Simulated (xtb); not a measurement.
Cl3Ti, charge +1, singlet, geometry from GFN2-xTB (such geometries of metal compounds can be far from the true shape) (the multiplicity is a formal guess).

xtb was given this input:
```
$ xtb mol.xyz --gfn 2 --chrg 1 --etemp 3000 --json

# file mol.xyz
4

Ti     0.10914501     0.56295754     0.36036279
Cl     1.80190768    -0.38074871    -0.50003049
Cl    -0.78707573    -1.07398983     1.36708778
Cl    -1.15607844     0.72620526    -1.33340913
```

### Question
What does this run give for the HOMO-LUMO gap, partial charges in atom order?

### Answer

```yaml
HOMO-LUMO gap: 2.19 eV
partial_charges_in_atom_order: Ti1 0.93, Cl2 0.02, Cl3 0.02, Cl4 0.02
```
